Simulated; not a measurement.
The numbers below are computed, except where a source is named.
Problem. Species: the seaborgium ion Sg8+. Configuration: [Rn] 5f12 (the NIST ground configuration). Level of theory: scalar-relativistic Kohn-Sham, PBEsol, spin-polarised, spherical densities, finite nucleus; open shells are filled with parallel spins first (spin-orbit coupling, left out, can overturn this in heavy ions); Fermi nuclear charge, rms radius 5.97 fm (estimated from 0.836 A^(1/3) + 0.57 fm) (a radial shooting solver on a logarithmic mesh with Libxc functionals). Some entries of the table are withheld. Estimate them.

orbital  occ.  eigenvalue (eV)  <r> (bohr)
1s down     1        -165768.8     0.01087
1s up       1        -165768.8     0.01087
2s up       1        -32955.07     0.04560
2s down     1        -32955.05     0.04560
2p up       3        -25719.44     0.04466
2p down     3        -25719.42     0.04466
3s up       1        -8776.482      0.1184
3s down     1        -8776.049      0.1184
3p up       3        -6828.108      0.1263
3p down     3        -6827.637      0.1263
3d up       5        -5500.576      0.1159
3d down     5        -5500.192      0.1159
4s up       1        -2507.431      0.2531
4s down     1        -2507.139      0.2531
4p up       3        -1875.026      0.2796
4p down     3        -1874.775      0.2796
4d up       5        -1369.236      0.2886
4d down     5        -1368.952      0.2886
4f up       7        -878.2216      0.2761
4f down     7        -877.7943      0.2761
5s up       1        -698.1508      0.5052
5s down     1        -696.9543      0.5049
5p up       3        -490.6649      0.5777
5p down     3        -489.2106      0.5774
5d up       5        -310.9573         (1)
5d down     5        -309.3922         (2)
6s up       1              (3)         (4)
6s down     1              (5)         (6)
6p up       3        -145.1244       1.254
5f up       7        -144.4834      0.8150
6p down     3        -144.3497       1.258
5f down     5        -142.9940      0.8169

Solution. 
(1) 5d up <r> (bohr): 0.6565
(2) 5d down <r> (bohr): 0.6564
(3) 6s up eigenvalue (eV): -201.1833
(4) 6s up <r> (bohr): 1.042
(5) 6s down eigenvalue (eV): -200.0501
(6) 6s down <r> (bohr): 1.045

The calculation behind this took 0.45 s on one thread (processor not recorded).
